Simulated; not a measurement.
Polarisabilities and homonuclear dispersion coefficients (atomic units). Code: a radial shooting solver on a logarithmic mesh with Libxc functionals. Model: scalar-relativistic Kohn-Sham, LDA (Slater exchange, Perdew-Wang correlation), spin-polarised, spherical densities, finite nucleus; open shells are filled with parallel spins first (spin-orbit coupling, left out, can overturn this in heavy ions); Fermi nuclear charge, rms radius of each element as measured or else 0.836 A^(1/3) + 0.57 fm. Response by self-consistent Sternheimer equations with the Hartree and adiabatic LDA kernel, the relativistic mass of each level held fixed and spin-orbit coupling left out. For heavy and open-shell atoms this level of theory can miss by tens of per cent. "Uncoupled" leaves out the induced potential. Quadrupole and octupole values are given only where no p, d or f shell is open.

| species | configuration | alpha1 (bohr^3) | alpha1, uncoupled | C6 | recommended alpha1 |
|---|---|---|---|---|---|
| Sm | [Xe] 4f6 6s2 | 174.4 | 334.6 | 2768 | 192 +/- 20 |
| V | [Ar] 3d3 4s2 | 82.71 | 155.2 | 865.5 | 87 +/- 10 |
| Bh3+ | [Rn] 5f14 6d4 | 10.63 | 16.67 | 75.20 | - |
| Bh+ | [Rn] 5f14 6d4 7s2 | 31.20 | 60.62 | 337.1 | - |
| U | [Rn] 5f3 6d1 7s2 | 145.8 | 294.5 | - | 129 +/- 17 |
| Xe3+ | [Kr] 4d10 5s2 5p3 | 9.331 | 15.75 | 55.47 | - |
| Cf+ | [Rn] 5f10 7s1 | 49.11 | 84.43 | 438.5 | - |
| Ag2+ | [Kr] 4d9 | 6.280 | 9.552 | 32.72 | - |
| Pd+ | [Kr] 4d9 | 12.32 | 19.31 | 75.86 | - |

Recommended values: Schwerdtfeger and Nagle, table of static dipole polarisabilities (2023 update), measured or computed.

Run times: 9 timed runs behind this took 0.82 to 2.7 s of wall time each (median 1.9 s), on one thread (processor not recorded).
